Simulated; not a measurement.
Start from `BC[SiH](N)Cl` and change one atom or group to get `N[SiH](S)Cl`.

PBE0-D4/def2-TZVP geometries, multiplicity 1. Each molecule was computed in one conformer, which needn't be the lowest.

| property | `BC[SiH](N)Cl` |
| --- | --- |
| HOMO–LUMO gap (B3LYP/def2-TZVPP) / eV | 6.25 |
| HOMO–LUMO gap (PBE0/def2-TZVPP) / eV | 6.73 |
| HOMO energy (PBE0/def2-TZVPP) / eV | -8.01 |
| HOMO energy (B3LYP/def2-TZVPP) / eV | -7.75 |
| size of the dipole moment (B3LYP/def2-TZVPP) / D | 2.65 |
| HOMO–LUMO gap (PBE/def2-TZVPP) / eV | 4.31 |

**Question.** Give the same properties after the change, and the shifts. (Estimate.)

**Answer.** The program gave:
```
                                        property  `N[SiH](S)Cl`  shift
           HOMO–LUMO gap (B3LYP/def2-TZVPP) / eV           7.29   1.04
            HOMO–LUMO gap (PBE0/def2-TZVPP) / eV           7.79   1.06
              HOMO energy (PBE0/def2-TZVPP) / eV          -7.71   0.30
             HOMO energy (B3LYP/def2-TZVPP) / eV          -7.44   0.31
size of the dipole moment (B3LYP/def2-TZVPP) / D           1.48  -1.17
             HOMO–LUMO gap (PBE/def2-TZVPP) / eV           5.62   1.31
```

With PBE0 the HOMO rises by 0.30 eV and the LUMO rises by 1.38 eV, so the gap widens by about 1.08 eV. PBE moves the HOMO by 0.14 eV and ωB97M-V by 0.46 eV. Dipoles are sizes alone; their direction can turn.

B3LYP here is the variant with VWN-RPA as its local correlation; programs differ in this.

Positive LUMOs are unbound, so they and the gaps depend on the basis.

Wall times of runs on species here (8 to 12 atoms): PBE0-D4/def2-TZVPP single point (2 runs), 3.2 to 4 s each on 2 to 4 threads; B97M-V/def2-TZVPP single point, 11 s on 2 threads; wB97M-V/def2-TZVPP single point (2 runs), 12 to 15 s each on 2 to 4 threads; PBE0-D4/def2-TZVP relaxation (2 runs), 39 to 72 s each on 2 to 4 threads; PBE0-D4/def2-TZVP vibrational analysis, 2 min on 2 threads. The processor was Arm Neoverse V2. The hosts were shared with other jobs. The program was a development build.
